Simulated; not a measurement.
Consider the cleavage of the Si–Si bond: `N[SiH](F)[SiH2]O` + `C=C[SiH](O)O` → `C=C[SiH](O)O[SiH2]O` + `N[SiH2]F`.

Isolated molecules relaxed with PBE0-D4/def2-TZVP; ΔE leaves out vibrations. CBS: MP2 limit from def2 TZ/QZ plus the TZ coupled-cluster correction, frozen cores. DFT in def2-TZVPP. B3LYP here is the variant with VWN-RPA as its local correlation; programs differ in this. Each species was taken in one conformer, which may not be the lowest.

`N[SiH](F)[SiH2]O`:

Z-matrix (Å, degrees):
```
Si
F 1 1.610
Si 1 2.345 2 109.4
N 1 1.709 2 114.2 3 118.9
H 1 1.485 2 106.1 3 -125.0
O 3 1.656 1 108.6 2 -179.7
H 3 1.494 1 108.8 2 58.9
H 3 1.484 1 113.4 2 -61.4
H 4 1.008 1 121.1 2 -67.6
H 4 1.008 1 121.0 2 80.6
H 6 0.959 3 115.9 1 -37.0
```

`C=C[SiH](O)O`:

```xyz
11

C     1.442   -1.105    0.484
C     0.870   -0.432   -0.512
Si   -0.508    0.776   -0.263
O    -0.834    0.722    1.348
O    -1.812    0.411   -1.196
H     2.245   -1.818    0.315
H     1.125   -0.966    1.513
H     1.229   -0.607   -1.526
H    -0.168    2.156   -0.688
H    -1.462    1.358    1.691
H    -2.126   -0.494   -1.165
```

`C=C[SiH](O)O[SiH2]O`:

```xyz
15

C    -1.322    1.840   -0.906
C    -0.494    1.072   -1.608
Si    0.870    0.104   -0.830
O     0.661   -1.470   -1.287
O     0.782    0.243    0.795
Si    0.153   -0.585    2.061
O     0.095   -2.192    1.746
H    -2.122    2.409   -1.373
H    -1.236    1.932    0.172
H    -0.625    1.018   -2.688
H     2.220    0.554   -1.248
H     1.442   -2.025   -1.284
H    -1.202   -0.035    2.325
H     1.033   -0.423    3.236
H    -0.258   -2.443    0.889
```

`N[SiH2]F`:

Z-matrix (Å, degrees):
```
Si
F 1 1.605
N 1 1.696 2 114.6
H 1 1.479 2 105.8 3 -119.3
H 1 1.479 2 105.8 3 119.3
H 3 1.006 1 122.0 2 77.5
H 3 1.006 1 122.0 2 -77.5
```

Problem. Is it downhill or uphill in electronic energy at CCSD(T)/CBS, and by how much? (An estimate is asked.)

Solution. The program gave: Downhill: ΔE = -1.56 eV.

Problem. What do these levels give: PBE-D4, r2SCAN-D4, B3LYP-D4, ωB97X-V, PBE, B3LYP, HF/def2-TZVPP, MP2/def2-TZVPP, SCS-MP2/def2-TZVPP, CCSD/def2-TZVPP, CCSD(T)/def2-TZVPP, SCS-MP2/def2-QZVPP? (Best estimate.)

Solution. The program gave: PBE-D4 -1.25, r2SCAN-D4 -1.49, B3LYP-D4 -1.53, ωB97X-V -1.51, PBE -1.22, B3LYP -1.49, HF/def2-TZVPP -1.79, MP2/def2-TZVPP -1.65, SCS-MP2/def2-TZVPP -1.67, CCSD/def2-TZVPP -1.60, CCSD(T)/def2-TZVPP -1.57, SCS-MP2/def2-QZVPP -1.67 eV.

Largest T1 diagnostic among the species: 0.012.

From PBE to PBE0 (25 % exact exchange), in def2-TZVPP and without D4, ΔE moves by −0.12 eV. In def2-TZVPP, CCSD(T) changes the Hartree–Fock value by +0.22 eV (the triples alone add +0.03 eV) and MP2 changes it by +0.15 eV.

Wall-clock times of runs on species here (7 to 15 atoms): PBE-D4/def2-TZVPP single point (4 runs), 1.7 to 3.9 s each on 2 to 4 threads, plus one NVIDIA H100 GPU for one of the runs; r2SCAN-D4/def2-TZVPP single point (4 runs), 2.9 to 7.5 s each on 2 to 4 threads, plus one NVIDIA H100 GPU for one of the runs; MP2/def2-QZVPP single point (4 runs), 8.5 to 20 s each on 2 to 4 threads, plus one NVIDIA H100 GPU for one of the runs; PBE0-D4/def2-TZVP vibrational analysis (3 runs), 43 s to 2.5 min each on 2 to 4 threads. They ran on various AMD EPYC, Arm Neoverse and Intel Xeon processors (where recorded). Some hosts and some GPUs were shared, so the times are rough. The program was a development build.
